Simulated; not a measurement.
Results of a calculation; reference values are marked as such.
Q: Bk X, configuration [Hg] 5f6 6p2. Level of theory: Dirac Kohn-Sham, PBE, spin-unpolarised, spherical densities, finite nucleus; open shells are shared between the two j in proportion to 2j + 1; Fermi nuclear charge, rms radius 5.82 fm (estimated from 0.836 A^(1/3) + 0.57 fm) (a radial shooting solver on a logarithmic mesh with Libxc functionals). Some entries of the table are withheld. Estimate them.

orbital,occ.,eigenvalue (hartree),r(max) (bohr)
1s1/2,2,-4844.874,0.007361
2s1/2,2,-927.5656,0.04472
2p1/2,2,-897.4494,0.03138
2p3/2,4,-713.8429,0.04098
3s1/2,2,-241.7702,0.1266
3p1/2,2,-227.7539,0.1167
3p3/2,4,-184.8616,0.1356
3d3/2,4,-162.6239,0.1038
3d5/2,6,-154.1948,0.1088
4s1/2,2,-67.10110,0.2809
4p1/2,2,(1),(2)
4p3/2,4,(3),(4)
4d3/2,4,(5),0.2992
4d5/2,6,(6),0.3093
4f5/2,6,-23.20620,0.2598
4f7/2,8,-22.64193,0.2641
5s1/2,2,-18.98234,(7)
5p1/2,2,-16.35100,0.5881
5p3/2,4,-13.43955,0.6604
5d3/2,4,-9.54924,0.7022
5d5/2,6,-9.10643,0.7247
6s1/2,2,-6.44146,1.172
6p1/2,0.666667,-5.55199,(8)
6p3/2,1.33333,-4.89609,(9)
5f5/2,2.57143,(10),0.8519
5f7/2,3.42857,(11),0.8657

A: 
(1) 4p1/2 eigenvalue (hartree): -60.62417
(2) 4p1/2 r(max) (bohr): 0.2762
(3) 4p3/2 eigenvalue (hartree): -49.13962
(4) 4p3/2 r(max) (bohr): 0.3123
(5) 4d3/2 eigenvalue (hartree): -38.84068
(6) 4d5/2 eigenvalue (hartree): -36.76821
(7) 5s1/2 r(max) (bohr): 0.5751
(8) 6p1/2 r(max) (bohr): 1.246
(9) 6p3/2 r(max) (bohr): 1.397
(10) 5f5/2 eigenvalue (hartree): -4.78293
(11) 5f7/2 eigenvalue (hartree): -4.70922

The run behind this needed 0.17 s on one thread (processor not recorded).
